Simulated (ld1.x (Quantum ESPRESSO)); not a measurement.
# Hf (Z = 72): TM pseudisation with PBE, scalar-relativistic reference atom.

Input for ld1.x (Quantum ESPRESSO) 7.5:

```
&input
   title='Hf', zed=72., rel=1, dft='PBE', iswitch=3,
   config='[Xe] 4f14 5d2 6s1.5 6p0.5',
   nld=3, rlderiv=2.90, eminld=-7.0, emaxld=5.0, deld=0.02
 /
 &inputp
   pseudotype=2, tm=.true., lloc=1,
   nlcc=.false.,
   file_pseudopw='Hf.UPF', file_wfcaegen='ae.wfc', file_wfcncgen='nc.wfc', file_beta='beta', file_chi='chi'
 /
3
5S  1  0   2.00   0.00  1.65  1.65  0.0
5D  3  2   2.00   0.00  2.65  2.65  0.0
5P  2  1   6.00   0.00  1.70  1.70  0.0
 &test
   configts(1)='5s2 5p6 5d2 6s1.5 6p0.5'
 /
```

Command:

```bash
ld1.x < Hf.in > Hf.out
```

The program printed (shortened: banner, matrices, multipoles, cross overlaps and the repeated all-electron block are left out):

```
[... start of the log left out ...]

     Message from routine run_pseudo:
     Warning: convergence not achieved
     Computing logarithmic derivative in   2.90695
     Computing the partial wave expansion
     R is outside the sphere for l=    0 j= 0.00
       no projector for channel:   1
     R is outside the sphere for l=    2 j= 0.00

     ---------------------- Testing the pseudopotential ----------------------

     Hf
     scalar relativistic calculation

     atomic number is 72.00   valence charge is 12.00
     dft =PBE   lsd =0 sic =0 latt =0  beta=0.20 tr2=1.0E-14
     mesh =1271 r(mesh) =  99.31870 xmin = -7.00 dx = 0.01250

     n l     nl             e AE (Ry)        e PS (Ry)    De AE-PS (Ry)
     1 0     5S   1( 2.00)       -4.98079       -8.88144        3.90065  !
     2 1     5P   1( 6.00)       -2.66975       -0.00000       -2.66975  !
     3 2     5D   1( 2.00)       -0.24265       -0.00018       -0.24248  !
     2 0     6S   1( 1.50)       -0.40979       -0.38042       -0.02937  !
     3 1     6P   1( 0.50)       -0.12841       -0.01156       -0.11685  !

     eps = 9.7E-02  iter =201

     Etot =  -30156.304522 Ry,  -15078.152261 Ha, -410297.425053 eV
     Etotps =   -29.662931 Ry,     -14.831466 Ha,    -403.584740 eV

     Ekin =      22.407353 Ry,      11.203677 Ha,     304.867569 eV
     Encl =     -60.662475 Ry,     -30.331238 Ha,    -825.355020 eV
     Ehrt =      12.389808 Ry,       6.194904 Ha,     168.571923 eV
     Ecxc =      -3.797617 Ry,      -1.898809 Ha,     -51.669212 eV

     ---------------------- End of pseudopotential test ----------------------
```

The run took about 2.8 s on one core of a shared server CPU.
